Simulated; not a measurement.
The numbers below are computed, except where a source is named.
All-electron atom: the phosphorus ion P2+ in [Ne] 3s1.75 3p1 4p0.25 (fractional occupations, a model configuration). Level of theory: scalar-relativistic Kohn-Sham, HCTH/407, spin-unpolarised, spherical densities, finite nucleus; Fermi nuclear charge, rms radius 3.1889 fm (a radial shooting solver on a logarithmic mesh with Libxc functionals).

Normalised radial functions P(r) = r R(r), r in bohr:

r,2p,3s
0.006534,0.0045,0.0604
0.008508,0.0075,0.0761
0.01117,0.0127,0.0957
0.01454,0.0208,0.1180
0.01894,0.0340,0.1431
0.02485,0.0560,0.1702
0.03236,0.0896,0.1951
0.04248,0.1432,0.2141
0.05531,0.2211,0.2188
0.0726,0.3368,0.1994
0.09454,0.4903,0.1467
0.1241,0.6916,0.0499
0.1616,0.9174,-0.0828
0.2121,1.1500,-0.2386
0.2762,1.3242,-0.3658
0.3625,1.3867,-0.4100
0.472,1.2906,-0.3140
0.6146,1.0451,-0.0660
0.8068,0.7023,0.2948
1.051,0.3857,0.6324
1.379,0.1599,0.8336
1.795,0.0488,0.7938
2.357,0.0091,0.5473
3.069,0.0010,0.2770
4.028,0.0000,0.0941
5.245,0.0000,0.0199
6.885,0.0000,0.0022
8.965,0.0000,0.0001
11.77,0.0000,0.0000
15.32,0.0000,0.0000

2p: eigenvalue -151.95 eV, 0 radial nodes, <r> = 0.482 bohr, 90 % of the charge inside 0.804 bohr. 3s: eigenvalue -35.564 eV, 2 radial nodes at r = 0.138, 0.649 bohr, <r> = 1.73 bohr, 90 % of the charge inside 2.57 bohr.

Empty levels of this run are not shown, since the potential may be unsettled where no density lies.

Run time: the run behind this took 0.18 s on one thread (processor not recorded).
